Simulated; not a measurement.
Cf95+, 3 electrons, occupied as [He] 2s1.

All-electron calculation, scalar-relativistic Kohn-Sham, PBE, spin-unpolarised, spherical densities, point nucleus; without spin polarisation the odd electron is poorly described. Program: a radial shooting solver on a logarithmic mesh with Libxc functionals.

Energy parts (hartree):
| part | energy |
|---|---|
| total | -12646.8248 |
| kinetic | 17899.8164 |
| electron-nucleus | -30673.4263 |
| Hartree | 218.0431 |
| exchange-correlation | -91.2579 |

Orbitals (lengths in bohr, moments of r in powers of bohr):
| orbital | occ. | eigenvalue (hartree) | <r^2> |
|---|---|---|---|
| 1s | 2 | -5520.936 | 0.0002150 |
| 2s | 1 | -1411.068 | 0.002987 |

The highest occupied level is 2s at -38397 eV. Summed over all electrons, <r^2> = 0.003417 bohr^2, which gives a Langevin (diamagnetic) susceptibility term of -0.00271 x 10^-6 cm^3/mol.

The calculation behind this took 0.02 s of wall time on one thread (processor not recorded).
